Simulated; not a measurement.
Program: an electronic-structure code. Geometries: PBE0-D4/def2-TZVP. ΔE: electronic, gas phase. CCSD(T)/CBS is the MP2 limit (def2-TZVPP, def2-QZVPP) plus CCSD(T) − MP2 in def2-TZVPP, frozen cores. This one scheme is used for every species. DFT in def2-TZVPP. Each species was taken in one conformer, which may not be the lowest.

Consider the formal exchange of groups at the Si–O bond: `FCO[SiH2]BCl` + CH₄ → `C[SiH2]BCl` + `OCF`.

`FCO[SiH2]BCl`:

Cartesian coordinates in Å:
```
F -0.416 -0.556 -1.887
C 0.921 -0.345 -1.598
O 1.148 -0.487 -0.258
Si 0.336 0.411 0.889
B -1.538 -0.235 1.254
Cl -2.552 0.775 2.247
H 1.496 -1.100 -2.138
H 1.156 0.667 -1.951
H 0.307 1.836 0.446
H 1.156 0.293 2.122
H -2.013 -1.260 0.874
```

CH₄:

Z-matrix (Å, degrees):
```
C
H 1 1.090
H 1 1.090 2 109.5
H 1 1.090 2 109.5 3 -120.0
H 1 1.090 2 109.5 3 120.0
```

`C[SiH2]BCl`:

Z-matrix (Å, degrees):
```
C
Si 1 1.872
H 1 1.092 2 110.6
H 1 1.092 2 111.1 3 120.3
H 1 1.092 2 110.6 3 -119.4
B 2 2.017 1 113.6 3 59.7
H 2 1.494 1 110.7 3 -61.3
H 2 1.494 1 110.7 3 -179.2
Cl 6 1.744 2 120.7 1 -0.0
H 6 1.195 2 123.8 1 180.0
```

`OCF`:

Cartesian coordinates in Å:
```
O -1.043 -0.266 -0.107
C 0.318 -0.132 -0.033
F 0.704 0.348 1.203
H -1.447 0.606 -0.134
H 0.718 0.570 -0.774
H 0.751 -1.126 -0.155
```

CCSD(T)/CBS gives +20.8 kcal/mol.

Another level gave +18.5 kcal/mol. Which?
A. B2PLYP/def2-TZVPP
B. r2SCAN/def2-TZVPP
C. PBE0/def2-TZVPP
D. HF/def2-TZVPP

C. PBE0 18.5, B2PLYP 21.7, HF/def2-TZVPP 24.0, r2SCAN 20.7 kcal/mol.

Largest T1 diagnostic among the species: 0.013.

In def2-TZVPP, CCSD(T) changes the Hartree–Fock value by −3.1 kcal/mol (the triples alone add −0.3 kcal/mol) and MP2 changes it by −2.7 kcal/mol.

CCSD(T)/CBS has its own doubt, a few kJ/mol and more with outer-core shells, so smaller differences from it don't rank the levels.

Wall times of runs on species here (5 to 11 atoms): PBE0-D4/def2-TZVPP single point (4 runs), 0.25 to 3.8 s each; MP2/def2-QZVPP single point (3 runs), 4.3 to 27 s each; PBE0-D4/def2-TZVP relaxation (4 runs), 0.85 s to 4.4 min each; CCSD(T)/def2-TZVPP single point (4 runs), 0.55 s to 3.1 min each. They ran on 2 to 4 threads of Intel Xeon Platinum 8259CL or Intel Xeon Platinum 8581C (where recorded). Some hosts were shared, and the program was a development build.
